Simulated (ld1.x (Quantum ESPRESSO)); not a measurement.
## Pseudopotential generation for C (Z = 6): PAW, LDA (PZ), non-relativistic.

* Element: C (Z = 6)
* Generator: ld1.x (Quantum ESPRESSO) 7.5
* Type: PAW
* Functional: LDA (PZ)
* Relativity: non-relativistic
* Frozen core: [He]
* Valence charge: 4
* Reference configuration: 2s2 2p2
* Partial waves: 2s (bound): rcut 0.90, rcutus 1.00 bohr; 2s channel at 1.2 Ry: rcut 0.90, rcutus 1.00 bohr; 2p (bound): rcut 2.50, rcutus 3.25 bohr; 2p channel at 4.9 Ry: rcut 2.50, rcutus 3.25 bohr; 3d channel at 0.45 Ry: rcut 2.00, rcutus 2.45 bohr; 3d channel at 1.95 Ry: rcut 2.00, rcutus 2.45 bohr
* Local potential: all-electron potential smoothed inside 2.60 bohr (lloc = -1)
* Core correction: a·sin(br)/r model core, default radius (core density twice the valence density)
* Augmentation charge: PSQ, inside the norm-conserving radii

Question: Is the overlap operator S = 1 + Σ q|β⟩⟨β| positive definite (Bessel basis up to 400 Ry)?

Answer: No: its lowest eigenvalue is -11.678, in the s channel, so the generalised eigenproblem breaks down once the basis is large enough.

Question: Tests: 2s2 2p1; 2s2 2p0; 2s1 2p0; 2s0 2p4; 2s2 2p1.5; 2s1 2p2; 2s1 2p3. Which has the largest error in its energy relative to the reference configuration, and how large is it?

Answer: 2s1 2p2, with -267 meV (all-electron minus pseudo) on +19.47 eV.

The ghost test of this file was not conclusive. Its overlap operator is not positive definite in a basis up to 400 Ry (lowest eigenvalue s -11.68), so the file is unfit for use: the generalised eigenproblem breaks down once the basis is large enough, and its test numbers describe a broken file.

Time and hardware: the run behind this needed 1.8 s of wall time on one thread (processor not recorded).
